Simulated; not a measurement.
Pu35+, 59 electrons, occupied as [Kr] 4d10 4f13 (the NIST ground configuration). Method: Dirac Kohn-Sham, BLYP, spin-unpolarised, spherical densities, finite nucleus; open shells fill j = l - 1/2 first; Fermi nuclear charge, rms radius 5.8948 fm; computed with a radial shooting solver on a logarithmic mesh with Libxc functionals.

Spin-orbit splittings of the eigenvalues, e(l+1/2) - e(l-1/2), with zeta = 2 splitting/(2l+1) and mean radii in bohr:

| shell | occ. | splitting (eV) | zeta (eV) | <r> j=l-1/2 | <r> j=l+1/2 |
|---|---|---|---|---|---|
| 2p | 6 | 4267 | 2844 | 0.04410 | 0.05460 |
| 3p | 6 | 993.1 | 662.0 | 0.1333 | 0.1521 |
| 3d | 10 | 199.8 | 79.90 | 0.1309 | 0.1364 |
| 4p | 6 | 271.6 | 181.1 | 0.3021 | 0.3365 |
| 4d | 10 | 50.99 | 20.39 | 0.3296 | 0.3393 |
| 4f | 13 | 14.21 | 4.059 | 0.3193 | 0.3238 |

The run behind this needed 0.12 s of wall time on one thread (processor not recorded).
